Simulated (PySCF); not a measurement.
Compound: C12H14.
SMILES with atom numbers: `[cH:1]1[cH:2][c:3]2[c:4]([c:5]([CH:6]3[CH2:7][CH2:8][CH2:9][CH2:10]3)[cH:11]1)[CH2:12]2` (hydrogens: H13 on C1; H14 on C2; H15 on C6; H16, H17 on C7; H18, H19 on C8; H20, H21 on C9; H22, H23 on C10; H24 on C11; H25, H26 on C12)

Cartesian coordinates in Å at the PBE0-D3(BJ)/def2-SVP level; atoms count from 1:
```
atom  x, y, z in Å
C1     2.7063   -0.3387    0.5962
C2     3.3116    0.6491   -0.2049
C3     2.4093    1.3168   -1.0062
C4     1.0836    1.0703   -1.0323
C5     0.4317    0.1154   -0.2690
C6    -1.0508   -0.1280   -0.2688
C7    -1.6878   -0.1111   -1.6843
C8    -2.5724    1.1352   -1.7278
C9    -3.0707    1.2581   -0.2918
C10   -1.8145    0.9679    0.5251
C11    1.3283   -0.5918    0.5631
C12    1.5898    2.1480   -1.9367
H13    3.3284   -0.9349    1.2694
H14    4.3875    0.8364   -0.1689
H15   -1.2285   -1.1073    0.2023
H16   -0.9264   -0.1264   -2.4782
H17   -2.3071   -1.0121   -1.8190
H18   -3.3792    1.0670   -2.4733
H19   -1.9646    2.0206   -1.9826
H20   -3.8421    0.4928   -0.0966
H21   -3.5174    2.2375   -0.0608
H22   -2.0192    0.6646    1.5627
H23   -1.1916    1.8760    0.5748
H24    0.9269   -1.3777    1.2103
H25    1.6472    1.9671   -3.0210
H26    1.3901    3.2026   -1.6921
```

The closed-shell ground state was solved at several levels (PySCF, density fitting, gas phase, non-relativistic).

```csv
level,basis functions,total energy (Eh),HOMO (eV),LUMO (eV),gap (eV),dipole (D)
B3LYP/def2-SVPD,352,-465.3075,-6.57,-0.49,6.08,0.62
B3LYP/pcJ-1,464,-465.6378,-6.56,-0.44,6.12,0.57
```

Question: Estimate the row for PBE0/pcSseg-1, a basis of 274 functions; the other rows only guide the guess.

Answer: Total energy -464.9977 Eh, HOMO -6.80 eV, LUMO -0.30 eV, gap 6.50 eV, dipole 0.60 D.

Question: Over all these levels, which gives the widest orbital gap and which the narrowest?

Answer: PBE0/pcSseg-1 (global hybrid, 25 % exact exchange) has the widest, 6.50 eV, and B3LYP/def2-SVPD (global hybrid, 20 % exact exchange) the narrowest, 6.08 eV. Functional and basis both differ between the two, so the spread mixes both effects.

Question: How far do the dipole and the HOMO energy spread over the levels?

Answer: The dipole runs from 0.57 to 0.62 D (mean 0.60 D) and the HOMO from -6.80 to -6.56 eV.

One conformer stands for the species.

Wall time of the runs with 26 atoms in the input: PBE0/pcSseg-1 NMR shielding, 59 s; TDDFT B3LYP/def2-SVPD, 2.6 min; B3LYP/pcJ-1 indirect spin-spin coupling, 3.2 min. They ran on 2 threads of Intel Xeon Platinum 8259CL. The times give a sense of scale, and aren't a controlled comparison. The hosts were shared, so the times are rough.
